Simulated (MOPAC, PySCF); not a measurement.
[Ti(NH2)3(OCH3)], neutral singlet in the gas phase. 

Z-matrix (Å, degrees):
```
Ti
O 1 1.7952
C 2 1.4047 1 140.94
H 3 1.1081 2 110.27 1 -121.78
H 3 1.1081 4 108.72 2 -121.69
H 3 1.1082 4 107.98 5 -117.73
N 1 1.9027 2 109.48 3 116.29
H 7 1.0242 1 125.07 2 1.35
H 7 1.0246 8 108.85 1 -173.68
N 1 1.9028 2 109.50 3 -115.36
H 10 1.0244 1 124.66 2 2.61
H 10 1.0246 11 108.76 1 171.94
N 1 1.9050 2 109.51 3 0.42
H 13 1.0234 1 125.34 2 -93.77
H 13 1.0236 14 109.57 1 176.36
```
Charge 0, spin multiplicity 1.

All levels are single points at this geometry (TPSS-D3(BJ)/def2-SVP); Pople sets use spherical d functions. Orbital energies aren't observables, and empty levels follow the basis.

```tsv
level	HOMO (eV)	LUMO (eV)	gap (eV)	dipole (D)	vertical IE, Delta-SCF (eV)
PBE-D3(BJ)/def2-TZVP in PySCF	-5.35	-1.70	3.65	0.52	–
TPSSh-D3(BJ)/def2-TZVP in PySCF	-5.93	-1.25	4.68	0.51	–
B3LYP/6-311+G** (LANL2DZ on Ti) in PySCF	-6.57	-1.25	5.32	0.56	–
B3LYP/LANL2DZ in PySCF	-6.25	-0.78	5.47	0.79	–
M06-2X/6-31G* (LANL2DZ on Ti) in PySCF	-7.86	0.13	7.99	0.72	–
HF/3-21G in PySCF	-9.77	2.07	11.85	0.82	–
HF/6-31G* (LANL2DZ on Ti) in PySCF	-9.98	1.21	11.19	0.71	–
PM6 in MOPAC	-9.23	-0.10	9.12	0.78	–
PM7 in MOPAC	-8.33	0.96	9.29	0.85	–
```
